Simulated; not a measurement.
Reaction (redistribution): `C[O][In]([Cl])[Br]` + `CC[Si]Cl` → `[Cl][In]([Cl])[Br]` + `CC[Si]OC`

Isolated molecules relaxed with PBE0-D4/def2-TZVP; ΔE leaves out vibrations. CBS: MP2 limit from def2 TZ/QZ plus the TZ coupled-cluster correction, frozen cores. Functionals use def2-TZVPP. def2 core potentials past Kr. For Br, In outer-core shells are correlated without core-valence functions, which leaves a few kJ/mol of doubt a bond. Scalar relativity is left out up to krypton. Each species was taken in one conformer, which may not be the lowest.

CCSD(T)/CBS gives -0.86 eV.

Q: Another level gave -0.93 eV. Which?
A. BLYP/def2-TZVPP
B. HF/def2-TZVPP
C. r2SCAN0/def2-TZVPP
D. RPA@PBE/def2-TZVPP

A: C. r2SCAN0 -0.93, RPA@PBE/def2-TZVPP -0.87, BLYP -0.81, HF/def2-TZVPP -1.08 eV.

Largest T1 diagnostic among the species: 0.014.

From PBE to PBE0 (25 % exact exchange), in def2-TZVPP and without D4, ΔE moves by −0.09 eV. Leaving LDA and LC-ωPBE aside and taking each functional with its dispersion term where it has one, the values, not all of them listed here, spread over 0.21 eV, from BHLYP-D4 to PBE-D4. LDA lies −0.06 eV from PBE without D4. In def2-TZVPP, CCSD(T) changes the Hartree–Fock value by +0.18 eV (the triples alone add +0.03 eV) and MP2 changes it by +0.19 eV.

CCSD(T)/CBS has its own doubt, a few kJ/mol and more with outer-core shells, so smaller differences from it don't rank the levels.

Wall-clock times of runs on species here (4 to 13 atoms): PBE-D4/def2-TZVPP single point (4 runs), 2.1 to 4.2 s each on 2 to 4 threads; PBE0-D4/def2-TZVP vibrational analysis (4 runs), 75 s to 2.6 min each on 2 to 4 threads, plus one NVIDIA H100 GPU for one of the runs. The processor was AMD EPYC 7R13 (where recorded). Some hosts and some GPUs were shared with other jobs. The program was a development build.
